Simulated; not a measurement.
`N=C1OC([SiH3])O1` + `BNCC=C` → `BN([SiH3])CC=C` + `N=C1OCO1`  (ligand exchange at the Si–C bond)

Gas-phase electronic energies from the program, PBE0-D4/def2-TZVP geometries. CBS: MP2 limit from def2 TZ/QZ plus the TZ coupled-cluster correction, frozen cores. Functionals use def2-TZVPP. B3LYP here is the variant with VWN-RPA as its local correlation; programs differ in this. One conformer a species, not always the lowest.

(1) Is it downhill or uphill in electronic energy at CCSD(T)/CBS, and by how much? (An estimate is asked.)

(2) What do these levels give: PBE-D4, r2SCAN-D4, PBE0-D4, PBE, r2SCAN, PBE0, B3LYP, HF/def2-TZVPP, MP2/def2-TZVPP, SCS-MP2/def2-TZVPP, HF/def2-QZVPP, MP2/def2-QZVPP? (Estimate.)

Largest T1 diagnostic among the species: 0.015.

## Answers

(1) The calculation gave: Downhill: ΔE = -56.7 kJ/mol.

(2) Computed: PBE-D4 -44.4, r2SCAN-D4 -51.7, PBE0-D4 -51.2, PBE -39.5, r2SCAN -50.3, PBE0 -46.8, B3LYP -45.1, HF/def2-TZVPP -60.6, MP2/def2-TZVPP -63.6, SCS-MP2/def2-TZVPP -62.5, HF/def2-QZVPP -61.2, MP2/def2-QZVPP -63.0 kJ/mol.

From PBE to PBE0 (25 % exact exchange), in def2-TZVPP and without D4, ΔE moves by −7.4 kJ/mol. The D4 term adds −7.8 kJ/mol with B3LYP and −4.3 kJ/mol with PBE0; it sums over pairs of atoms, weighted by their polarisabilities, and B3LYP, whose exchange is more repulsive, gets the larger term.

Wall times of runs on species here (8 to 16 atoms): PBE-D4/def2-TZVPP single point (4 runs), 1.4 to 3 s each; r2SCAN-D4/def2-TZVPP single point (4 runs), 2.4 to 6 s each; PBE0-D4/def2-TZVP relaxation (4 runs), 13 to 37 s each; CCSD(T)/def2-TZVPP single point (4 runs), 45 s to 6.2 min each. They ran on 2 to 4 threads of various AMD EPYC, Arm Neoverse and Intel Xeon processors. The hosts were shared, and the program was a development build.
